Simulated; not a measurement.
Values are calculated unless marked as measured or tabulated.
Neutral americium, configuration [Rn] 5f7 7s2. Code: a radial shooting solver on a logarithmic mesh with Libxc functionals. Model: Dirac Kohn-Sham, LDA (Slater exchange, Perdew-Wang correlation), spin-unpolarised, spherical densities, finite nucleus; open shells fill j = l - 1/2 first; Fermi nuclear charge, rms radius 5.9048 fm. Some entries of the table are withheld. Estimate them.

| orbital | occ. | eigenvalue (eV) | <1/r> (bohr^-1) | <r> (bohr) |
|---|---|---|---|---|
| 1s1/2 | 2 | -124985.9 | 129.7 | 0.01303 |
| 2s1/2 | 2 | -23632.53 | 33.04 | 0.05383 |
| 2p1/2 | 2 | -22849.28 | 33.06 | 0.04334 |
| 2p3/2 | 4 | -18359.83 | 23.65 | 0.05399 |
| 3s1/2 | 2 | -6025.409 | 11.98 | 0.1403 |
| 3p1/2 | 2 | -5660.830 | 11.91 | 0.1315 |
| 3p3/2 | 4 | -4617.872 | 9.412 | 0.1506 |
| 3d3/2 | 4 | -4033.336 | 9.319 | (1) |
| 3d5/2 | 6 | -3825.373 | 8.833 | (2) |
| 4s1/2 | 2 | -1561.300 | 5.144 | 0.3041 |
| 4p1/2 | 2 | -1394.027 | (3) | 0.3016 |
| 4p3/2 | 4 | -1117.447 | (4) | 0.3390 |
| 4d3/2 | 4 | -849.3539 | 4.006 | 0.3343 |
| 4d5/2 | 6 | -799.0005 | 3.834 | 0.3453 |
| 4f5/2 | 6 | -445.7402 | 3.581 | 0.3314 |
| 4f7/2 | 8 | -432.2538 | 3.517 | 0.3368 |
| 5s1/2 | 2 | -350.1877 | 2.311 | 0.6268 |
| 5p1/2 | 2 | -283.2359 | 2.201 | (5) |
| 5p3/2 | 4 | -214.8115 | 1.876 | (6) |
| 5d3/2 | 4 | -116.2502 | 1.654 | 0.8095 |
| 5d5/2 | 6 | -106.0785 | 1.586 | 0.8378 |
| 6s1/2 | 2 | -50.4003 | 0.9626 | 1.391 |
| 6p1/2 | 2 | (7) | 0.8488 | 1.560 |
| 6p3/2 | 4 | (8) | 0.7056 | 1.831 |
| 7s1/2 | 2 | -4.0521 | 0.3097 | 4.044 |
| 5f5/2 | 6 | -2.9371 | 1.018 | (9) |
| 5f7/2 | 1 | -1.7989 | 0.9782 | (10) |
| 6d3/2 | 0 | (11) | 0.3838 | 3.462 |
| 7p1/2 | 0 | -1.4447 | 0.2274 | 5.462 |
| 6d5/2 | 0 | (12) | 0.3493 | 3.813 |
| 7p3/2 | 0 | -0.8792 | 0.1901 | 6.510 |

Answer. 
(1) 3d3/2 <r> (bohr): 0.1295
(2) 3d5/2 <r> (bohr): 0.1351
(3) 4p1/2 <1/r> (bohr^-1): 5.041
(4) 4p3/2 <1/r> (bohr^-1): 4.180
(5) 5p1/2 <r> (bohr): 0.6490
(6) 5p3/2 <r> (bohr): 0.7293
(7) 6p1/2 eigenvalue (eV): -30.9996
(8) 6p3/2 eigenvalue (eV): -20.3972
(9) 5f5/2 <r> (bohr): 1.354
(10) 5f7/2 <r> (bohr): 1.426
(11) 6d3/2 eigenvalue (eV): -1.6096
(12) 6d5/2 eigenvalue (eV): -1.1970

The calculation behind this took 0.31 s (wall time) on one thread (processor not recorded).
